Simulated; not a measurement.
Task: Valence configurations of Am III (all share [Rn]). Calculated with a radial shooting solver on a logarithmic mesh with Libxc functionals: scalar-relativistic Kohn-Sham, r2SCAN, spin-polarised, spherical densities, finite nucleus; open shells are filled with parallel spins first (spin-orbit coupling, left out, can overturn this in heavy ions); meta-GGA in the generalised Kohn-Sham scheme; Fermi nuclear charge, rms radius 5.9048 fm. Order these by energy: 5f5 7p2; 5f6 7s1; 5f5.5 6d1 7p0.5; 5f6.5 6d0.5; 5f7; 5f5 7s2; 5f5 6d2; 5f6 7p1; 5f6 6d1; 5f6.5 7p0.5.

Result: From the lowest, in eV above it: 5f7 0.000; 5f6.5 6d0.5 2.382; 5f6.5 7p0.5 4.469; 5f6 7s1 4.470; 5f6 6d1 5.267; 5f6 7p1 9.974; 5f5.5 6d1 7p0.5 11.301; 5f5 6d2 12.654; 5f5 7s2 14.131; 5f5 7p2 24.615. NIST lists [Rn] 5f7 as the ground configuration; this level of theory agrees among the configurations tried. The energies are those of spherical high-spin densities, not of single terms.

Run times: 10 timed runs behind this needed 0.37 to 0.42 s of wall time each (median 0.4 s), on one thread (processor not recorded).
